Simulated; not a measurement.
Computed with an electronic-structure code on PBE0-D4/def2-TZVP structures; ΔE is electronic, products minus reactants. CCSD(T)/CBS adds triple-zeta CCSD(T) − MP2 to the extrapolated MP2 energy (def2 sets, frozen cores). DFT in def2-TZVPP. For Se outer-core shells are correlated without core-valence functions, which leaves a few kJ/mol of doubt a bond. Scalar relativity is left out up to krypton. One conformer a species, not always the lowest.

`BS[SiH2][SiH2]C` + `O=C[SeH]` → `B[Se]C=O` + `C[SiH2][SiH2]S`  (ligand exchange at a B–S bond)

```csv
level,ΔE (kJ/mol)
B2PLYP,1.8
SCS-MP2/def2-QZVPP,0.5
```

Q: What does CCSD(T)/CBS give? (An estimate is asked.)

A: Computed: -0.6 kJ/mol. The listed levels differ from it by 2.4, 1.1 kJ/mol.

Largest T1 diagnostic among the species: 0.016.

The D4 term adds +3.2 kJ/mol with B3LYP and +1.9 kJ/mol with PBE0; it sums over pairs of atoms, weighted by their polarisabilities, and B3LYP, whose exchange is more repulsive, gets the larger term.

B3LYP here is the variant with VWN-RPA as its local correlation; programs differ in this.

CCSD(T)/CBS has its own doubt, a few kJ/mol and more with outer-core shells, so smaller differences from it don't rank the levels.

Wall times of runs on species here (5 to 14 atoms): PBE0-D4/def2-TZVPP single point (4 runs), 2.1 to 4.1 s each; PBE0-D4/def2-TZVP vibrational analysis (3 runs), 69 s to 2.6 min each. They ran on 2 to 4 threads of various AMD EPYC and Arm Neoverse processors. The hosts were shared with other jobs. The program was a development build.
